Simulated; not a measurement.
Reactions of CH₇ISi₂ (`[SiH3]C([SiH3])I`).

Gas-phase electronic energies from the program, PBE0-D4/def2-TZVP geometries. CBS: MP2 limit from def2 TZ/QZ plus the TZ coupled-cluster correction, frozen cores. This one scheme is used for every species. Elements past krypton have def2 core potentials. For Ga, I, Sc, Se outer-core shells are correlated without core-valence functions, which leaves a few kJ/mol of doubt a bond. Scalar relativity is left out up to krypton. One conformer a species, not always the lowest.

Question: Order these by ΔE at CCSD(T)/CBS, lowest first. (Best estimate.)
A. `[SiH3]C([SiH3])I` + `C[SeH]` → `C[Se][SiH3]` + `[SiH3]CI`
B. `[SiH3]C([SiH3])I` + `C[O][Sc]([OH])[Cl]` → `C[O][Sc]([Cl])[O][SiH3]` + `[SiH3]CI`
C. `[SiH3]C([SiH3])I` + `[OH][Ga]([OH])[F]` → `[OH][Ga]([F])[O][SiH3]` + `[SiH3]CI`
D. `[SiH3]C([SiH3])I` + `NCF` → `FCN[SiH3]` + `[SiH3]CI`
E. `[SiH3]C([SiH3])I` + `OPS` → `OP([SiH3])S` + `[SiH3]CI`
F. `[SiH3]C([SiH3])I` + `COB(O)F` → `COB(F)O[SiH3]` + `[SiH3]CI`
G. `[SiH3]C([SiH3])I` + `C#C` → `C#CC([SiH3])[SiH3]` + HI

Answer: B (-1.08 eV), C (-0.93 eV), F (-0.84 eV), A (-0.55 eV), D (-0.32 eV), G (-0.16 eV), E (-0.01 eV).

Largest T1 diagnostic: 0.015, for `C[O][Sc]([OH])[Cl]`.

Wall times of runs on species here: PBE0-D4/def2-TZVP vibrational analysis (15 runs), 3.6 s to 4 min each. They ran on 2 to 4 threads of various AMD EPYC, Arm Neoverse and Intel Xeon processors (where recorded), plus one NVIDIA H100 GPU for one of the runs. Some shared hosts and GPUs; development build.
